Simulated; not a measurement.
Problem. The americium ion Am50+, 45 electrons, occupied as [Kr] 4d9. Calculated with a radial shooting solver on a logarithmic mesh with Libxc functionals: scalar-relativistic Kohn-Sham, SCAN, spin-polarised, spherical densities, finite nucleus; open shells are filled with parallel spins first (spin-orbit coupling, left out, can overturn this in heavy ions); meta-GGA in the generalised Kohn-Sham scheme; Fermi nuclear charge, rms radius 5.9048 fm. Some entries of the table are withheld. Estimate them.

orbital  occ.  eigenvalue (Ry)  r(max) (bohr)  <r^2> (bohr^2)
1s up       1        -9406.605       0.007661       0.0002390
1s down     1        -9406.597       0.007661       0.0002389
2s up       1        -1929.573        0.04592        0.003550
2s down     1        -1929.501        0.04592        0.003550
2p up       3        -1617.309        0.03961        0.003230
2p down     3        -1617.231        0.03961        0.003230
3s up       1        -624.7169         0.1298         0.02239
3s down     1        -624.6606         0.1298         0.02238
3p up       3        -537.8166         0.1331         0.02416
3p down     3        -537.7524         0.1331         0.02415
3d up       5        -467.0467         0.1091         0.02008
3d down     5        -466.9517         0.1091         0.02008
4s up       1        -275.9902         0.2795         0.09198
4s down     1        -275.6733         0.2795         0.09201
4p up       3              (1)         0.2958          0.1033
4p down     3              (2)         0.2958          0.1034
4d up       5        -216.7642         0.2922          0.1044
4d down     4        -216.4604         0.2922          0.1044

Solution. 
(1) 4p up eigenvalue (Ry): -244.9135
(2) 4p down eigenvalue (Ry): -244.6081

Timing: the run behind this took 0.17 s on one thread (processor not recorded).
